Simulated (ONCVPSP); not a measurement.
Pseudopotential generation for Si: ONCV, LDA (Perdew-Wang 92), scalar-relativistic.

- Element: silicon
- Generator: ONCVPSP 4.0.1
- Type: optimised norm-conserving Vanderbilt (ONCV)
- Functional: LDA (Perdew-Wang 92)
- Relativity: scalar-relativistic
- Frozen core: [Ne]
- Valence charge: 4
- Reference configuration: 3s1 3p3
- Partial waves: 3s: rc 1.40 bohr, ncon 4, nbas 8, qcut 4.4 1/bohr, 2 projectors, debl 3.2 Ha; 3p: rc 1.45 bohr, ncon 4, nbas 9, qcut 5.3 1/bohr, 3 projectors, debl 1.6 Ha; d scattering state at 0.07 Ha: rc 1.35 bohr, ncon 5, nbas 9, qcut 8 1/bohr, 2 projectors, debl 1.2 Ha
- Local potential: polynomial inside 0.95 bohr (lpopt 5, dvloc0 3 Ha)
- Core correction: polynomial model core, fcfact 0.7

All-electron outer shells of the reference configuration (LDA (PZ), scalar-relativistic, ld1.x):

```json
{"shell": "2s", "level (eV)": "-140.34", "outermost node (bohr)": "0.15", "outermost maximum (bohr)": "0.45"}
{"shell": "2p", "level (eV)": "-97.19", "outermost node (bohr)": "–", "outermost maximum (bohr)": "0.39"}
{"shell": "3s", "level (eV)": "-11.64", "outermost node (bohr)": "0.72", "outermost maximum (bohr)": "1.75"}
{"shell": "3p", "level (eV)": "-4.75", "outermost node (bohr)": "0.72", "outermost maximum (bohr)": "2.11"}
```

Task: Estimate the cutoffs (Ha) at which the residual kinetic energy of the hardest occupied pseudo-wave falls to 1 and 0.1 mHa per electron.

Result: 8.3 Ha and 108 Ha. The cutoffs count occupied waves only; projector 3 of the p channel, the hardest unoccupied one, needs 201 Ha at the loose tolerance.

Task: Does the potential have ghost states?

Result: Ghosts flagged at negative energy: p at -85.0 eV; GHOST(+) flagged for s at 120.3 eV. A true bound ghost makes a file unfit for plane-wave use.

Task: Tests: 3s2 3p2; 3s2 3p1; 3s2 3p0; 3s2 3p1.5. Which has the largest error in its energy relative to the reference configuration, and how large is it?

Result: 3s2 3p0, with +9.7 meV (all-electron minus pseudo) on +17.12 eV.

The ONCVPSP run behind this took 5 s (wall time) on one thread (processor not recorded).
